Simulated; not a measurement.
# Isomers

Structures of CH$_{6}$B$_{2}$Si, singlet, relaxed at PBE0-D4/def2-TZVP (vibrations not checked; lower isomers may exist, and structures with a doubtful reference or unclear bonds are left out). Computed with an electronic-structure code (basis: def2-TZVPP); correlated methods freeze the cores. B3LYP uses VWN-RPA correlation.

(1) Rank them by CCSD(T) energy, lowest first, and give each one's height above the lowest. Links in brackets join atoms within 1.22 times the sum of their covalent radii (1.1 for two metals). (An estimate is asked for; the value comes from the calculation.)
A.
CH₆B₂Si ([BH2][BH][CH][SiH2])
```
10
angstrom
B -1.5972 0.9874 -0.4974
B -0.3970 0.2073 0.3210
C 0.5794 -0.8241 -0.2194
Si 1.7005 -1.4317 0.9241
H -1.4227 2.0459 -1.0400
H -0.2929 0.5020 1.4937
H -2.7203 0.5623 -0.5521
H 0.5827 -1.1656 -1.2503
H 2.7536 -2.4441 0.6540
H 1.6915 -0.9640 2.3249
```
B.
CH₆B₂Si ([SiH3][B]12[H][BH]1[CH]2)
```
10
angstrom
B -0.6011 1.5610 -0.9336
C 0.4345 0.7180 -1.4407
B 0.0137 0.1470 -0.1863
Si 0.2606 -1.3222 1.1451
H -1.3095 2.5079 -1.0113
H -0.9351 0.9663 0.2241
H 1.1241 0.5672 -2.2490
H -0.0169 -2.6339 0.4998
H 1.6675 -1.3287 1.6291
H -0.6379 -1.1826 2.3230
```
C.
CH₆B₂Si ([H]1[BH]2[CH]3[SiH2][BH]123)
```
10
angstrom
Si -1.4159 0.1419 -0.2425
C 0.1108 -0.9034 -0.1846
B 0.2104 0.6003 0.7261
B 1.3217 -0.1221 -0.3862
H -1.7720 0.7133 -1.5599
H -2.5886 -0.4165 0.4677
H 0.9680 1.1853 -0.1698
H 0.1625 -1.9245 0.1784
H 0.5317 0.9106 1.8296
H 2.4713 -0.1848 -0.6588
```
D.
CH₆B₂Si ([BH2][B][CH][SiH3])
```
10
angstrom
B 1.0855 1.6212 -0.2819
B 0.0430 0.4015 -0.0877
C -0.7614 -0.7103 0.0991
Si 0.1802 -2.2601 0.4939
H 1.6350 -1.9559 0.5229
H 0.7087 2.7251 -0.5435
H -1.8433 -0.7601 0.0395
H -0.0716 -3.3091 -0.5311
H 2.2620 1.4416 -0.1667
H -0.2243 -2.8027 1.8191
```

(2) Do PBE-D4, r2SCAN-D4, PBE0-D4, B3LYP-D4, wB97M-V, HF, MP2 give the same order? (A judgement: the text doesn't fix the answer.)

No T1 diagnostic of these runs exceeds 0.017. The restricted Hartree–Fock reference is unstable towards an unrestricted one at one or more of these structures.

For scale, one of the runs: CCSD(T)/def2-TZVPP, 219 basis functions, launched by `dft run in.yaml --threads 2 --pin off --events-out ev --progress --plain --max-ram 4352MiB`. Time: 78 s of wall clock on 2 CPU threads of an Intel Xeon Platinum 8259CL; the host was shared. Peak host memory: 3.2 GiB.

## Answers

(1) The calculation gives: B (0.00 kcal/mol), C (8.72 kcal/mol), D (22.28 kcal/mol), A (33.08 kcal/mol). Heights count from the lowest.

(2) Computed: Lowest first: HF B < D < C < A. The others agree with CCSD(T).
